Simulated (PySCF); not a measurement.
Relativistic effects on the NMR shieldings of `[N]#[W]([F])([F])[F]`, F₃NW

Cartesian coordinates in Å; atom numbers follow the order of the lines, from 1:
```xyz
5

W     0.0158   -0.0214   -0.0806
N     0.0144   -0.0398    1.5700
F     1.8233   -0.0460   -0.5154
F    -0.8643    1.5625   -0.4991
F    -0.9144   -1.5658   -0.5371
```

Calculated values (PySCF 2.14 with density-fitted X2C routines): GIAO shieldings, PBE0/pcJ-1 (dyall-v2z on W), no solvent, Gaussian nuclear model, structure from PBE0-D3(BJ)/def2-SVP.

Equivalent atoms are averaged.

Isotropic shieldings, without relativity:
```json
{"atoms": "W1", "σ (ppm)": "308"}
{"atoms": "F3/F4/F5", "σ (ppm)": "36.9"}
{"atoms": "N2", "σ (ppm)": "-738.3"}
```

(1) Give the shieldings of the two-component calculation and the changes.

(2) How much does spin–orbit coupling lower the total energy, and what happens to the HOMO–LUMO gap?

## Answers

(1) 
```tsv
atoms	place against the nearest atom past Zn	scalar change	spin change	σ, full (ppm)
W1	itself	+844	+3221	4373
F3/F4/F5	bonded	+54.6	+15.3	106.7
N2	bonded	+90.8	-18.0	-665.5
```

Scalar change: spin-free X2C less non-relativistic. Spin change: spin–orbit X2C less spin-free X2C; at a heavy nucleus it also holds the spin-dependent field terms, which shield all compounds of the element alike (a few ppm at F already).

(2) With screened-nuclear spin–orbit coupling the energy falls by 325.4 eV, nearly all of it in the cores of the heavy atoms; the gap goes from 6.95 to 6.69 eV.

Time and hardware: 3 timed runs behind this (PBE0/pcJ-1 W:dyall-v2z NMR shielding; inputs of 5 atoms) took 1.8 to 8.4 min of wall time each, on one thread of Arm Neoverse V1. The hosts were shared, so the times are rough.
